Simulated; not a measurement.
Values are calculated unless marked as measured or tabulated.
Problem. Coulomb parameter of the 6d shell of neutral meitnerium in the model configuration [Rn] 5f14 6d8 7s1, as a second difference U = [E(n + 0.5) + E(n - 0.5) - 2 E(n)] / (0.5)^2 with all orbitals relaxed. "Bare": the charge of the atom changes with n. "Screened": the 7s shell takes up the change at fixed total charge, which measures U(6d,6d) + U(7s,7s) - 2 U(6d,7s). Code: a radial shooting solver on a logarithmic mesh with Libxc functionals. Model: scalar-relativistic Kohn-Sham, PBE, spin-unpolarised, spherical densities, point nucleus. Estimate both.

Solution. U(bare) = 8.196 eV, U(screened by 7s) = 0.328 eV, against the Slater integral F0(6d,6d) = 12.180 eV with frozen orbitals. The step up makes a negative ion, whose loosely bound charge lowers the bare value.

Timing: 5 timed runs behind this needed 0.17 s of wall time each, on one thread (processor not recorded).
